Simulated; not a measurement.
Computed with an electronic-structure code on PBE0-D4/def2-TZVP structures; ΔE is electronic, products minus reactants. CCSD(T)/CBS is the MP2 limit (def2-TZVPP, def2-QZVPP) plus CCSD(T) − MP2 in def2-TZVPP, frozen cores. DFT in def2-TZVPP. B3LYP here is the variant with VWN-RPA as its local correlation; programs differ in this. One conformer a species, not always the lowest.

Consider the ligand exchange at the Si–C bond: `C=C(C)[SiH2]F` + `N[Si](O)(O)F` → `O[Si](O)(F)N[SiH2]F` + propene.

```tsv
level	ΔE (kJ/mol)	difference from CCSD(T)/CBS
PBE-D4	-67.8	7.8
r2SCAN-D4	-73.7	1.9
ωB97M-V	-75.6	0.0
B2PLYP	-76.7	-1.1
PBE	-67.8	7.8
r2SCAN	-73.5	2.1
PBE0	-70.9	4.7
B3LYP	-75.9	-0.3
MP2/def2-TZVPP	-75.5	0.1
SCS-MP2/def2-TZVPP	-77.3	-1.7
CCSD/def2-TZVPP	-77.7	-2.1
CCSD(T)/def2-TZVPP	-76.1	-0.5
MP2/def2-QZVPP	-75.5	0.1
SCS-MP2/def2-QZVPP	-77.3	-1.7
MP2/CBS(def2)	-75.0	0.6
CCSD/CBS(def2)	-77.1	-1.5
CCSD(T)/CBS	-75.6	0
```

Largest T1 diagnostic among the species: 0.011.

In def2-TZVPP, CCSD(T) changes the Hartree–Fock value by +9.4 kJ/mol (the triples alone add +1.5 kJ/mol) and MP2 changes it by +10.0 kJ/mol. From PBE to PBE0 (25 % exact exchange), in def2-TZVPP and without D4, ΔE moves by −3.2 kJ/mol.

CCSD(T)/CBS has its own doubt, a few kJ/mol and more with outer-core shells, so smaller differences from it don't rank the levels.

Wall times of runs on species here (9 to 12 atoms): PBE-D4/def2-TZVPP single point (4 runs), 1 to 7 s each on 2 to 4 threads, plus one NVIDIA H100 GPU for one of the runs; PBE0-D4/def2-TZVP vibrational analysis (2 runs), 38 to 61 s each on 2 to 4 threads. They ran on various AMD EPYC, Arm Neoverse and Intel Xeon processors (where recorded). Some hosts and some GPUs were shared with other jobs. The program was a development build.
